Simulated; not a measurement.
Problem. All-electron atom: the plutonium ion Pu19+ in [Xe] 4f14 5d7. All-electron calculation, scalar-relativistic Kohn-Sham, LB94 model potential, spin-polarised, spherical densities, finite nucleus; open shells are filled with parallel spins first (spin-orbit coupling, left out, can overturn this in heavy ions); Fermi nuclear charge, rms radius 5.8948 fm. Program: a radial shooting solver on a logarithmic mesh with Libxc functionals. Some entries of the table are withheld. Estimate them.

orbital,occ.,eigenvalue (eV),<r> (bohr),<1/r> (bohr^-1)
1s down,1,-122961.7,0.01321,127.6
1s up,1,-122961.7,0.01321,127.6
2s up,1,-23541.34,0.05540,30.10
2s down,1,-23541.10,0.05540,30.10
2p up,3,-19500.48,0.05190,24.87
2p down,3,-19500.28,0.05190,24.87
3s up,1,-6299.052,0.1430,11.07
3s down,1,-6298.741,0.1430,11.07
3p up,3,-5182.790,0.1476,9.615
3p down,3,-5182.489,0.1476,9.615
3d up,5,-4242.445,0.1343,8.903
3d down,5,-4241.908,0.1343,8.902
4s up,1,-1924.090,0.3089,4.840
4s down,1,-1923.401,0.3090,4.838
4p up,3,-1559.902,0.3331,4.240
4p down,3,-1559.404,0.3333,4.238
4d up,5,-1202.705,0.3444,3.841
4d down,5,-1202.324,0.3446,3.839
4f up,7,-828.7537,0.3364,3.517
4f down,7,-828.4806,0.3366,3.515
5s up,1,-728.2913,0.6238,2.267
5s down,1,-727.9825,0.6224,2.274
5p up,3,-608.2218,0.6928,1.977
5p down,3,-607.2477,0.6910,1.984
5d up,5,(1),0.7735,1.718
5d down,2,(2),0.7715,1.726
6s up,0,-378.6985,1.127,(3)
6s down,0,-376.9628,1.128,(4)
6p up,0,-330.9430,1.238,1.104
6p down,0,-329.4555,1.240,1.100

Solution. 
(1) 5d up eigenvalue (eV): -482.4705
(2) 5d down eigenvalue (eV): -480.9620
(3) 6s up <1/r> (bohr^-1): 1.225
(4) 6s down <1/r> (bohr^-1): 1.222

The calculation behind this took 0.56 s of wall time on one thread (processor not recorded).
